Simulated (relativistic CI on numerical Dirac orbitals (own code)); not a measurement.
Method of calculation: Dirac-Coulomb-Breit CI, separate exchange-only KLI orbitals for each configuration, QED by a radiative potential, unscaled Slater integrals (own radial code, finite nucleus).

The strongest absorption lines from the ground level of an ion, among the configurations computed and to levels below about 1140 eV (vacuum wavelength in nm, gf): 1.9192 (1.9), 1.9244 (2.4), 1.9287 (3.6), 2.0097 (0.077), 2.2391 (0.7), 3.6350 (2.7), 3.6932 (1.4), 3.9524 (0.19).

Which ion is it?
A. Cm61+
B. Cm59+
C. Pa56+
D. Md66+

A. Cm61+ has 35 electrons and the ground level 4s2 4p5 2P°_3/2; the strongest line goes to 4s2 4p4 4d 2D_5/2. The pattern of lines fixes the number of electrons, and along that sequence the line energies rise steadily with the charge (about as its square where n changes within one kind of shell, about linearly where n is kept but much faster in heavy ions where fine structure, which grows about as Z⁴, sets the gap, and irregularly where shells cross), which fixes Z. Configurations outside the model, such as inner-shell arrays, can give stronger lines. At this charge energies of transitions that change n are usually good to better than 1 %, and those within a shell (Δn = 0) to a few per cent.

LS names give the leading component of a level, which can be under half, so a name can repeat, a term be missing and a line seem to break the LS rules.

Time and hardware: the calculation behind this took 1.9 s (wall time) on one thread of Intel Xeon Platinum 8375C (Ice Lake). The host was shared with other jobs, which can slow a run.
